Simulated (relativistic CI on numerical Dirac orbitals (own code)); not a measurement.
**One change at a time: Rf⁶⁷⁺**

Base calculation: Dirac-Coulomb-Breit CI, separate exchange-only KLI orbitals for each configuration, a model potential for QED, unscaled Slater integrals.

CI space (outside the closed core [Ar] 3d10): 4s2 4p6 4d, 4s2 4p6 4f, 4s2 4p5 4d2, 4s2 4p5 4d 4f, 4s 4p6 4d2, 4s 4p6 4d 4f, 4s2 4p6 5s, 4s2 4p6 5p, 4s2 4p6 5d, 4s2 4p5 4d 5s, 4p6 4d2 4f, 4s2 4p6 5f, 4s 4p6 4f 5s, 4s2 4p5 4d 5p, 4s2 4p6 5g, 4s2 4p5 4d 5d, 4s 4p6 4d 5s, 4p6 4d3, 4p5 4d4, 4p5 4d3 4f, 4p6 4d 4f2, 4p6 4f3, 4p5 4d2 4f2, 4p5 4d 4f3, 4p6 4f2 5s, 4s 4p6 4f2, 4s 4p5 4f3, 4s 4p6 4f 5p, 4s 4p5 4f2 5p, 4p6 4f2 5p. Double excitations out of closed p, d and f shells are left out; levels of such configurations are missing from the list, as are those of other unlisted configurations, and high levels can miss mixing partners. These lack a partner that the ground configuration has and come out too high: 4s2 4p5 4d 5s, 4s2 4p5 4d 5p, 4s2 4p5 4d 5d, 4s2 4p6 5d, 4s2 4p6 5f.

Variants: (1) P86 correlation estimate; (2) Breit term removed; (3) only the first 3 configurations. Shifts of the energy above 4s2 4p6 4d 2D_3/2, in eV, for the lowest level and the first level of each name with at least 55 % of one term (blank where a level changes its place among those of its configuration and J or its character, or is not in the variant):

```
               Level     Base    Δ(1)    Δ(2)    Δ(3)
   4s2 4p6 4d 2D_3/2    0.000   0.000   0.000   0.000
   4s2 4p6 4d 2D_5/2  113.257  +0.001  +1.793  +0.020
 4s2 4p5 4d2 4D°_1/2  271.461  +0.240  +0.834  -2.418
 4s2 4p5 4d2 4G°_9/2  380.539  +0.241  +3.027  -2.051
4s2 4p5 4d2 2H°_11/2  387.991  +0.241  +3.409  -1.972
 4s2 4p5 4d2 2G°_9/2  401.154  +0.240  +3.067  -2.283
 4s2 4p5 4d2 2P°_1/2  430.796  +0.240  +2.590  -2.238
  4s2 4p6 4f 2F°_5/2  458.901  +1.346  +2.874  -2.237
  4s2 4p6 4f 2F°_7/2  467.477  +1.774  +4.019  -2.053
4s2 4p5 4d2 4G°_11/2  493.083  +0.241  +4.980  -1.972
4s2 4p5 4d 4f 4G_5/2  686.206  +2.298  +3.710        
4s2 4p5 4d 4f 4D_1/2  702.838  +2.297  +3.633
```

At this charge energies of transitions that change n are usually good to better than 1 %, and those within a shell (Δn = 0) to a few per cent.

Ionisation energy from the two ground configurations alone: base 4762.46 eV; P86 correlation estimate 4764.47 eV; Breit term removed 4767.44 eV. The NIST ASD value (theoretical) is 4760 eV.

LS names give the leading component of a level, which can be under half, so a name can repeat, a term be missing and a line seem to break the LS rules.

Timing: 4 timed runs behind this took 0.21 to 22 s of wall time each, on one thread of Arm Neoverse N1. The hosts were shared with other jobs, which can slow a run.
